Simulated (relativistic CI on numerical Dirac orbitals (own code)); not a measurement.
**Line list: Electric-dipole lines, Cn¹⁰⁵⁺**

These numbers are calculated, not measured: Dirac-Coulomb-Breit CI, separate exchange-only KLI orbitals for each configuration, model QED, unscaled Slater integrals (own radial code, finite nucleus).

Configuration list (outside the closed core 1s2): 2s2 2p3, 2s 2p4, 2p5, 2s2 2p2 3s, 2s2 2p2 3p, 2s2 2p2 3d, 2p4 3s, 2s 2p3 3s, 2p4 3p, 2p4 3d, 2s2 2p2 4s, 2s 2p3 3p, 2s2 2p2 4p, 2s2 2p 3s2, 2s2 2p2 4d, 2s2 2p2 4f. Levels of other configurations are missing.

| λ vac (nm) | Lower | Upper | A (s⁻¹) | E lower (eV) | E upper (eV) |
| --- | --- | --- | --- | --- | --- |
| 0.03663 | 2s2 2p3 2P°_3/2 [1] | 2s2 2p2 3d 2D_3/2 [54] | 1.01e+16 | 0.0 | 33848.9 |
| 0.03663 | 2s2 2p3 2P°_3/2 [1] | 2s2 2p2 3d 2D_5/2 [53] | 1.25e+16 | 0.0 | 33843.4 |
| 0.04015 | 2s2 2p3 2D°_5/2 [3] | 2s2 2p2 4d 2F_7/2 [110] | 4.21e+15 | 11151.6 | 42031.6 |
| 0.05308 | 2s2 2p3 4S°_3/2 [2] | 2s2 2p2 3d 4P_5/2 [68] | 1.10e+16 | 11140.4 | 34498.4 |
| 0.05310 | 2s2 2p3 2D°_5/2 [3] | 2s2 2p2 3d 2F_7/2 [69] | 1.34e+16 | 11151.6 | 34501.3 |
| 0.05312 | 2s2 2p3 4S°_3/2 [2] | 2s2 2p2 3d 2P_3/2 [67] | 5.16e+15 | 11140.4 | 34478.9 |
| 0.05315 | 2s2 2p3 2D°_5/2 [3] | 2s2 2p2 3d 2F_5/2 [66] | 4.40e+15 | 11151.6 | 34477.3 |
| 0.05329 | 2s2 2p3 2P°_3/2 [1] | 2s2 2p2 3d 2D_5/2 [17] | 8.32e+15 | 0.0 | 23266.3 |
| 0.05330 | 2s2 2p3 2P°_1/2 [4] | 2s2 2p2 3d 2D_3/2 [70] | 8.24e+15 | 11266.9 | 34526.6 |
| 0.10300 | 2s2 2p3 2D°_5/2 [3] | 2s 2p4 2D_3/2 [15] | 1.54e+15 | 11151.6 | 23188.4 |
| 0.10350 | 2s2 2p3 2P°_3/2 [1] | 2s 2p4 2P_3/2 [7] | 1.91e+15 | 0.0 | 11978.7 |
| 0.10405 | 2s 2p4 2P_3/2 [7] | 2p5 2P°_3/2 [18] | 1.89e+15 | 11978.7 | 23894.0 |
| 0.10433 | 2s2 2p3 2D°_5/2 [3] | 2s 2p4 2D_5/2 [14] | 8.82e+14 | 11151.6 | 23035.4 |
| 0.14885 | 2s2 2p2 3p 2P°_3/2 [10] | 2s2 2p2 4d 2D_5/2 [32] | 8.64e+14 | 22470.5 | 30799.7 |
| 0.15069 | 2s2 2p2 3d 2G_7/2 [51] | 2s2 2p2 4f 2H°_9/2 [117] | 1.76e+15 | 33823.4 | 42051.4 |
| 0.15099 | 2s2 2p2 3d 2D_3/2 [12] | 2s2 2p2 4f 2F°_5/2 [34] | 1.76e+15 | 22608.7 | 30820.1 |
| 0.16067 | 2s2 2p2 3d 2G_9/2 [64] | 2s2 2p2 4f 2H°_11/2 [130] | 1.75e+15 | 34459.7 | 42176.6 |
| 0.16069 | 2s2 2p2 3d 4D_7/2 [63] | 2s2 2p2 4f 4G°_9/2 [126] | 1.47e+15 | 34452.3 | 42168.0 |
| 0.16145 | 2s2 2p2 3d 2D_5/2 [17] | 2s2 2p2 4f 2F°_7/2 [37] | 1.74e+15 | 23266.3 | 30945.9 |
| 0.35759 | 2s2 2p2 3s 2D_5/2 [22] | 2s2 2p2 3p 2F°_7/2 [44] | 1.49e+14 | 30184.3 | 33651.6 |

Terms are leading LS components. Brackets give the number of a level in order of energy, since labels repeat. The list gives strong lines, with weight on those to low levels, without lines whose two gauges differ by over a factor of 2.5, among the lowest 152 of 289 levels, so that lines to higher ones, which can be the strongest, are missing. Levels whose partners in the same complex of configurations lie outside the list can be far off, and so can their lines. Rates are taken at the computed energies, electric ones in the length gauge.

At this charge energies of transitions that change n are usually good to better than 1 %, and those within a shell (Δn = 0) to a few per cent.

LS names give the leading component of a level, which can be under half, so a name can repeat, a term be missing and a line seem to break the LS rules.

Run time: the run behind this needed 1.5 s (wall time) on one thread (processor not recorded).
